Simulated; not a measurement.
The numbers below are computed, except where a source is named.
Species: Sg10+. Configuration: [Rn] 5f10 (the NIST ground configuration). Code: a radial shooting solver on a logarithmic mesh with Libxc functionals. Model: scalar-relativistic Kohn-Sham, TASK exchange with Perdew-Wang LDA correlation, spin-polarised, spherical densities, finite nucleus; open shells are filled with parallel spins first (spin-orbit coupling, left out, can overturn this in heavy ions); meta-GGA in the generalised Kohn-Sham scheme; Fermi nuclear charge, rms radius 5.97 fm (estimated from 0.836 A^(1/3) + 0.57 fm).

X-ray form factor f0, the Fourier transform of the density (f0(0) = 96):

sin(theta)/lambda (1/angstrom),f0 (electrons)
0.05,95.455
0.1,93.864
0.15,91.355
0.2,88.117
0.25,84.372
0.3,80.345
0.4,72.202
0.5,64.778
0.6,58.474
0.8,48.862
1,41.899
1.25,35.382
1.5,30.323
2,22.516

Timing: the calculation behind this needed 0.43 s of wall time on one thread (processor not recorded).
